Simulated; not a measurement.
CH$_{6}$O$_{2}$SiSn, SMILES `O=C[SiH2][SnH2][OH]` at its PBE0-D4/def2-TZVP geometry, where that method's forces vanish. The species carries charge 0 and has multiplicity 1. Sn: def2 effective core potential.

```xyz
11

O    -1.1491   -0.1318   -1.7824
C    -1.7392   -0.2721   -0.7388
Si   -0.8338   -0.2435    0.9714
Sn    1.5621    0.5091    0.4128
O     1.9352   -0.2971   -1.3420
H    -2.8428   -0.4303   -0.7632
H    -0.9216   -1.6250    1.5205
H    -1.5984    0.6580    1.8778
H     2.7779   -0.1024    1.4370
H     1.6769    2.2125    0.2824
H     1.1329   -0.2774   -1.8756
```

(1) What forces (eV/Å) does r2SCAN-D4/def2-TZVPP give on these atoms? (An estimate is asked.)

Answers

(1) Computed: 
```
O1   0.198  0.046 -0.391
C2  -0.138 -0.036  0.307
Si3  0.017  0.010  0.075
Sn4 -0.065  0.052  0.140
O5   0.097 -0.074 -0.106
H6  -0.077 -0.011  0.009
H7  -0.010  0.010  0.000
H8  -0.007 -0.022  0.001
H9   0.017  0.000 -0.023
H10  0.014  0.012 -0.008
H11 -0.048  0.013 -0.004
```

Wall-clock times of runs on this molecule (11 atoms): PBE0-D4/def2-TZVPP single point, 3.1 s; r2SCAN-D4/def2-TZVPP single point, 4.5 s; PBE0-D4/def2-TZVP relaxation, 84 s; PBE0-D4/def2-TZVP vibrational analysis, 2.8 min. They ran on 4 threads of Arm Neoverse V2. The hosts were shared, and the program was a development build.
